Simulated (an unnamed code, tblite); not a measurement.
Removing and adding an electron: Co(trop)3 (C21H15CoO6). Charge 0, multiplicity 1. Geometry: r2SCAN-D4/def2-SVP. The unnamed code, gas phase; energy differences of separate SCF runs; the oxidised species was run as a doublet alone; the reduced species was run as a doublet alone.

```xyz
43

Co    0.003   -0.005   -0.002
O     1.673   -0.864   -0.026
C     2.650   -0.049    0.156
C     3.969   -0.554    0.165
C     5.184    0.105    0.338
C     5.445    1.462    0.553
C     4.507    2.497    0.646
C     3.119    2.454    0.552
C     2.252    1.359    0.337
O     0.984    1.569    0.290
H     4.003   -1.637    0.009
H     6.066   -0.544    0.298
H     6.496    1.746    0.661
H     4.923    3.496    0.819
H     2.579    3.401    0.656
O    -0.926   -1.622   -0.230
C    -1.217   -2.185    0.889
C    -1.919   -3.411    0.874
C    -2.349   -4.214    1.928
C    -2.208   -4.035    3.308
C    -1.578   -2.968    3.959
C    -0.947   -1.846    3.429
C    -0.761   -1.454    2.084
O    -0.139   -0.356    1.837
H    -2.144   -3.753   -0.142
H    -2.879   -5.124    1.623
H    -2.636   -4.812    3.948
H    -1.577   -3.019    5.054
H    -0.516   -1.130    4.137
O     0.052    0.324   -1.851
C    -0.970    0.985   -2.262
C    -1.067    1.312   -3.633
C    -2.056    2.007   -4.325
C    -3.242    2.582   -3.857
C    -3.714    2.587   -2.540
C    -3.152    2.042   -1.388
C    -1.946    1.328   -1.211
O    -1.631    0.921   -0.033
H    -0.212    0.946   -4.212
H    -1.871    2.116   -5.400
H    -3.868    3.083   -4.602
H    -4.672    3.095   -2.384
H    -3.705    2.167   -0.452
```

The xTB rows come from tblite. Single mean-field runs in def2-TZVP are fitted with def2-universal-jkfit. HOMO above LUMO, or a gap near zero within one spin, warns that the state may not be the lowest or that an electron is smeared out.

| level | −HOMO (eV) | vertical IE (eV) | −LUMO (eV) | vertical EA (eV) | HOMO–LUMO gap (eV) | IE − EA (eV) | remarks |
| --- | --- | --- | --- | --- | --- | --- | --- |
| GFN1-xTB | 10.69 | 12.50 | 8.60 | 7.00 | 2.10 | 5.50 | – |
| r2SCAN-D4/def2-TZVP | 5.06 | 6.74 | 2.48 | 0.97 | 2.59 | 5.77 | HOMO above zero (-1 doublet), gap within one spin near zero (+1 doublet), gap within one spin near zero (-1 doublet), restricted SCF unstable in HF (singlet) |
| PBE0-D4/def2-TZVP | 6.04 | 7.16 | 1.78 | 0.75 | 4.27 | 6.41 | HOMO above zero (-1 doublet), restricted SCF unstable in HF (singlet) |

(1) Estimate the rows for GFN2-xTB, PBE-D4/def2-TZVP.

Results:

(1) 
```
           level  −HOMO (eV)  vertical IE (eV)  −LUMO (eV)  vertical EA (eV)  HOMO–LUMO gap (eV)  IE − EA (eV)                                                                                                            remarks
        GFN2-xTB        9.34             11.26        7.66              6.05                1.68          5.21                                                                                                                  –
PBE-D4/def2-TZVP        4.74                 –        2.75              1.04                2.00             –  HOMO above zero (-1 doublet), gap within one spin near zero (-1 doublet), restricted SCF unstable in HF (singlet)
```

Run but left out: PBE-D4/def2-TZVP (charge +1 doublet: an occupied level 0.04 eV above an empty one).   A HOMO above zero means that the electron is unbound at that level or that self-interaction error raises the level; the energy of removing that electron tells which. Raw xTB energy differences between charge states are shifted by several eV; the methods need an empirical correction for them. Sets without diffuse functions give affinities that are too small.

Wall time of the runs with 43 atoms in the input: r2SCAN-D4/def2-TZVP single point in the unnamed code (3 runs), 9.5 to 61 s each on one NVIDIA H100 GPU, with 4 threads; PBE-D4/def2-TZVP single point in the unnamed code (2 runs), 9 to 26 s each on one NVIDIA H100 GPU, with 4 threads; PBE0-D4/def2-TZVP single point in the unnamed code (3 runs), 11 to 51 s each on one NVIDIA H100 GPU, with 4 threads. They ran on 4 threads of AMD EPYC 7R13, plus one NVIDIA H100 GPU. The times give a sense of scale, and aren't a controlled comparison. The hosts and some GPUs were shared with other jobs. The unnamed code was a development build.
